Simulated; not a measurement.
C₆H₅ClF₃FeOP⁺, that is FeCpCl(CO)(PF3) with one electron fewer. The state is a doublet with charge 1. Geometry r2SCAN-D4/def2-SVP, that of the neutral singlet; atoms count from 1.

```xyz
18

Fe   -0.1498   -0.1409   -0.4499
C     0.3370    0.7972    1.3609
C    -0.3622   -0.4305    1.6016
C    -1.6495   -0.3106    0.9830
C    -1.7319    0.9597    0.3459
C    -0.4972    1.6469    0.5830
H     1.3452    1.0338    1.7056
H     0.0084   -1.2845    2.1678
H    -2.4229   -1.0795    0.9730
H    -2.5577    1.3243   -0.2635
H    -0.2192    2.6161    0.1709
Cl   -0.1744    0.9312   -2.4712
C    -0.6484   -1.6386   -1.2041
O    -1.0069   -2.6286   -1.6708
P     1.8554   -0.3849   -0.8680
F     2.7678    0.9010   -1.0508
F     2.3334   -1.2034   -2.1346
F     2.7730   -1.1088    0.2214
```

**Question.** Estimate the Mulliken populations from the PBE0/def2-SVP orbitals of the program.

**Answer.** 
```csv
atom,charge (e),spin (α − β),d electrons
Fe1,-0.86,1.09,6.62
C2,-0.05,-0.03,–
C3,0.12,-0.03,–
C4,-0.01,-0.04,–
C5,0.12,0.00,–
C6,0.16,-0.02,–
H7,0.12,0.00,–
H8,0.12,0.00,–
H9,0.12,0.00,–
H10,0.12,0.00,–
H11,0.12,0.00,–
Cl12,-0.09,0.13,–
C13,0.37,-0.05,–
O14,0.04,0.00,–
P15,1.35,-0.05,–
F16,-0.26,0.00,–
F17,-0.25,0.00,–
F18,-0.27,0.00,–
```
Mulliken values depend strongly on the basis.

**Question.** Where does the spin sit?

**Answer.** Summed by element: Fe 1.09, C -0.17, H 0.01, Cl 0.13, O 0.00, P -0.05, F -0.01, of 1 unpaired in all. Largest on single atoms: Fe1 1.09, Cl12 0.13, C13 -0.05.

**Question.** And the Mayer bond orders between heavy atoms (over 0.3)?

**Answer.** Fe1–C2 0.60 (2.10 Å); Fe1–C3 0.58 (2.08 Å); Fe1–C4 0.57 (2.08 Å); Fe1–C5 0.52 (2.09 Å); Fe1–C6 0.50 (2.09 Å); Fe1–Cl12 1.04 (2.29 Å); Fe1–C13 1.20 (1.75 Å); Fe1–P15 1.10 (2.06 Å); C2–C3 1.04 (1.43 Å); C2–C6 1.05 (1.42 Å); C3–C4 1.04 (1.43 Å); C4–C5 1.06 (1.42 Å); C5–C6 1.11 (1.43 Å); C13–O14 2.49 (1.15 Å); P15–F16 1.06 (1.59 Å); P15–F17 1.07 (1.58 Å); P15–F18 1.04 (1.60 Å).
